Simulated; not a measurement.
A set of 12 reactions (isomerisation), with CCSD(T)/CBS values in kJ/mol:

```json
{"reaction": "`NCS[SiH2]O` → `NC(O)S[SiH3]`", "ΔE": "156.3"}
{"reaction": "`C[SiH2]C(=O)[SiH3]` → `CC1(O)[SiH2][SiH2]1`", "ΔE": "90.1"}
{"reaction": "`C=C[SiH](C)F` → `C[C@@H]1C[Si@@H]1F`", "ΔE": "100.5"}
{"reaction": "`O[CH2][GeH2][OH]` → `C[O][GeH2][OH]`", "ΔE": "-59.8"}
{"reaction": "`C=C[SiH](C)F` → `CC(C)[Si]F`", "ΔE": "114.0"}
{"reaction": "`CC[SiH](N)F` → `C[SiH2]C(N)F`", "ΔE": "308.2"}
{"reaction": "`FC[O][GeH3]` → `O[CH](F)[GeH3]`", "ΔE": "59.9"}
{"reaction": "`NCS[SiH2]O` → `NC(S)O[SiH3]`", "ΔE": "130.3"}
{"reaction": "`[CH2]C(F)CF`• → `[CH2]CC(F)F`•", "ΔE": "-40.8"}
{"reaction": "`C[SiH2]C(=O)[SiH3]` → `O/C=C/[SiH2][SiH3]`", "ΔE": "2.6"}
{"reaction": "`NC1C=CC1` → `C#CC(C)N`", "ΔE": "15.4"}
{"reaction": "`CCC[SiH3]` → `CC(C)[SiH3]`", "ΔE": "4.0"}
```

Isolated molecules relaxed with PBE0-D4/def2-TZVP; ΔE leaves out vibrations. CCSD(T)/CBS adds triple-zeta CCSD(T) − MP2 to the extrapolated MP2 energy (def2 sets, frozen cores). Functionals use def2-TZVPP. B3LYP here is the variant with VWN-RPA as its local correlation; programs differ in this. No spin–orbit coupling; open shells (•) take unrestricted orbitals. For Ge outer-core shells are correlated without core-valence functions, which leaves a few kJ/mol of doubt a bond. Scalar relativity is left out up to krypton. One conformer a species, not always the lowest.

(1) Give the mean, mean absolute and largest difference (level minus CCSD(T)/CBS, kJ/mol) for: r2SCAN-D4, PBE0-D4, ωB97M-V, B2PLYP, r2SCAN, PBE0, B3LYP, HF/def2-TZVPP, MP2/def2-TZVPP, CCSD/def2-TZVPP, CCSD(T)/def2-TZVPP, HF/def2-QZVPP, HF/CBS(def2), MP2/CBS(def2). (Best estimate.)

The largest T1 diagnostic in the set is 0.015, for `C[SiH2]C(=O)[SiH3]` (customary mark 0.02).

CCSD(T)/CBS is a level of theory with its own doubt, and the functionals carry their triple-zeta basis error, so these figures describe this set and don't rank the functionals.

Results:

(1) The program gave:
| level | mean | mean absolute | largest |
| --- | --- | --- | --- |
| r2SCAN-D4 | -2.3 | 4.9 | -13.6 |
| PBE0-D4 | -5.4 | 9.6 | 21.9 |
| ωB97M-V | -2.1 | 4.9 | -11.2 |
| B2PLYP | 1.1 | 4.7 | 15.7 |
| r2SCAN | -2.2 | 4.9 | -13.5 |
| PBE0 | -4.7 | 9.3 | 20.9 |
| B3LYP | 1.0 | 5.4 | 20.2 |
| HF/def2-TZVPP | 8.4 | 14.9 | 48.6 |
| MP2/def2-TZVPP | -0.1 | 3.9 | -8.9 |
| CCSD/def2-TZVPP | -0.3 | 3.2 | 8.8 |
| CCSD(T)/def2-TZVPP | -1.3 | 3.1 | -7.5 |
| HF/def2-QZVPP | 9.1 | 15.5 | 49.6 |
| HF/CBS(def2) | 9.2 | 15.6 | 49.8 |
| MP2/CBS(def2) | 1.1 | 5.2 | 13.5 |

Wall times of runs on species here (9 to 14 atoms): PBE0-D4/def2-TZVPP single point (21 runs), 1.2 to 6.5 s each; r2SCAN-D4/def2-TZVPP single point (21 runs), 1.9 to 10 s each; wB97M-V/def2-TZVPP single point (21 runs), 4.1 to 23 s each; MP2/def2-QZVPP single point (21 runs), 8.5 to 51 s each; PBE0-D4/def2-TZVP vibrational analysis (17 runs), 46 s to 4.6 min each; CCSD(T)/def2-TZVPP single point (21 runs), 24 s to 18 min each. They ran on 4 threads of various AMD EPYC, Arm Neoverse and Intel Xeon processors (where recorded). Some hosts were shared with other jobs. The program was a development build.
